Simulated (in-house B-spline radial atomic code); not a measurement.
Response and correlation along the 30-electron series, closed shell [Ar] 3d10 4s2; the second-order energy is extrapolated in partial waves. Computed with an all-electron radial atomic-structure program (B-spline basis): relativistic RPA and second-order many-body perturbation theory on Dirac-Hartree-Fock.

| ion | Z | dipole polarisability (bohr³) | quadrupole polarisability (bohr⁵) | ratio of RPA to uncoupled dipole | second order correlation energy (Eh) | C6 of two such ions (Eh bohr⁶) |
| --- | --- | --- | --- | --- | --- | --- |
| Cf68+ | 98 | 0.0069363 | 0.0001675 | 1.1017 | -1.9311 | 0.00048147 |
| Es69+ | 99 | 0.006542 | 0.00015207 | 1.1032 | -1.9371 | 0.00043871 |
| Fm70+ | 100 | 0.0061739 | 0.00013811 | 1.1048 | -1.9432 | 0.00039998 |
| Md71+ | 101 | 0.0058282 | 0.00012547 | 1.1064 | -1.9496 | 0.0003648 |
| No72+ | 102 | 0.0055044 | 0.00011402 | 1.1081 | -1.9563 | 0.00033287 |
| Lr73+ | 103 | 0.0052024 | 0.00010366 | 1.1099 | -1.9631 | 0.00030391 |
| Rf74+ | 104 | 0.0049179 | 9.4256e-05 | 1.1117 | -1.9702 | 0.00027754 |
| Db75+ | 105 | 0.0046511 | 8.5724e-05 | 1.1136 | -1.9776 | 0.00025356 |
| Sg76+ | 106 | 0.0044009 | 7.798e-05 | 1.1155 | -1.9853 | 0.00023174 |
| Bh77+ | 107 | 0.0041663 | 7.0949e-05 | 1.1176 | -1.9934 | 0.00021188 |
| Hs78+ | 108 | 0.0039457 | 6.4559e-05 | 1.1198 | -2.0018 | 0.00019377 |

Question: How fast does the dipole polarisability fall along the series?

Answer: From 0.006936 to 0.003946 bohr³; a fit of its logarithm against log Z from Z = 98 to 108 has slope -5.81.

Cost: 11 timed runs behind this took 2.3 to 12 s of wall time each (median 4.5 s), on one thread (processor not recorded).
